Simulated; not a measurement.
A set of 12 reactions (substitution), with CCSD(T)/CBS values in kJ/mol:

```tsv
reaction	ΔE
`[CH3][Zn][CH2]F` + `NBO` → `NBOCF` + `[CH3][ZnH]`	16.5
`BCC(C)C` + `[NH2][GeH3]` → `BC[NH][GeH3]` + `CCC`	53.2
`CB(Cl)Br` + `C[S][Ge][SH]` → `C[S][Ge][S]C` + `ClBBr`	62.1
`CC(C)CC(=O)O` + `[OH][Sn][Cl]` → `CC(C)[O][Sn][Cl]` + `CC(=O)O`	25.0
`C#CC(F)(F)F` + `NCN` → `C#CNCN` + `FC(F)F`	1.6
`BCB(C)F` + `O[SiH3]` → `BCO[SiH3]` + `CBF`	124.7
`C=NC(F)OC` + `O[SiH3]` → `C=NC(F)O[SiH3]` + CH₃OH	5.6
`O=C(O)c1ccco1` + `O[SiH3]` → `O=C(O)O[SiH3]` + `c1ccoc1`	-0.4
`BCOCO` + `NC=C=O` → `O=C=CNCO` + `BCO`	17.7
`CC[SiH2][SiH2]F` + `SCc1ccccc1` → `CCSCc1ccccc1` + `F[SiH2][SiH3]`	26.9
`CCOB(Cl)Cl` + `CO[Si](N)(F)Cl` → `CN[Si](F)(Cl)OC` + `COB(Cl)Cl`	57.1
`CCC1=C[SiH2]1` + `CC(=N)BO` → `C/N=C(\C)BO` + `CC1=C[SiH2]1`	25.4
```

Isolated molecules relaxed with PBE0-D4/def2-TZVP; ΔE leaves out vibrations. CCSD(T)/CBS adds triple-zeta CCSD(T) − MP2 to the extrapolated MP2 energy (def2 sets, frozen cores). This one scheme is used for every species. Functionals use def2-TZVPP. B3LYP here is the variant with VWN-RPA as its local correlation; programs differ in this. Elements past krypton have def2 core potentials. For Br, Ge, Sn outer-core shells are correlated without core-valence functions, which leaves a few kJ/mol of doubt a bond. Scalar relativity is left out up to krypton. Each species was taken in one conformer, which may not be the lowest. Close contacts that the SMILES don't draw, and that count in the energies: O···B 1.68 Å in `BCO`.

Problem. Give the mean, mean absolute and largest difference (level minus CCSD(T)/CBS, kJ/mol) for: PBE0-D4, B3LYP-D4, ωB97X-V, ωB97M-V, r2SCAN, PBE0, HF/def2-TZVPP, CCSD/def2-TZVPP, CCSD(T)/def2-TZVPP, HF/def2-QZVPP, MP2/def2-QZVPP, HF/CBS(def2), MP2/CBS(def2), CCSD/CBS(def2). (Estimate.)

Solution. The program gave:
```csv
level,mean,mean absolute,largest
PBE0-D4,-3.7,4.3,-13.2
B3LYP-D4,-4.6,6.5,-13.8
ωB97X-V,-3.2,4.5,-10.7
ωB97M-V,-1.8,3.1,-7.5
r2SCAN,-2.1,4.2,-12.9
PBE0,-2.7,4.7,-14.7
HF/def2-TZVPP,-1.8,12.9,35.6
CCSD/def2-TZVPP,-0.4,3.1,-8.9
CCSD(T)/def2-TZVPP,-1.1,1.6,-7.9
HF/def2-QZVPP,-1.7,12.8,35.8
MP2/def2-QZVPP,0.9,3.0,-6.2
HF/CBS(def2),-1.7,12.7,35.8
MP2/CBS(def2),1.3,3.5,6.7
CCSD/CBS(def2),0.7,1.9,5.4
```

The largest T1 diagnostic in the set is 0.017, for `[OH][Sn][Cl]` (customary mark 0.02).

CCSD(T)/CBS is a level of theory with its own doubt, and the functionals carry their triple-zeta basis error, so these figures describe this set and don't rank the functionals.

Wall times of runs on species here (4 to 22 atoms): PBE0-D4/def2-TZVPP single point (46 runs), 0.65 to 39 s each on 2 to 5 threads, plus one NVIDIA H100 GPU for 7 of the runs; wB97X-V/def2-TZVPP single point (46 runs), 1.8 to 55 s each on 2 to 5 threads, plus one NVIDIA H100 GPU for 7 of the runs; MP2/def2-QZVPP single point (37 runs), 4.3 to 66 s each on 2 to 5 threads, plus one NVIDIA H100 GPU for 8 of the runs; PBE0-D4/def2-TZVP vibrational analysis (29 runs), 11 s to 4.6 min each on 2 to 4 threads, plus one NVIDIA H100 GPU for 3 of the runs. They ran on various AMD EPYC, Arm Neoverse and Intel Xeon processors (where recorded). Some hosts and some GPUs were shared, and the program was a development build.
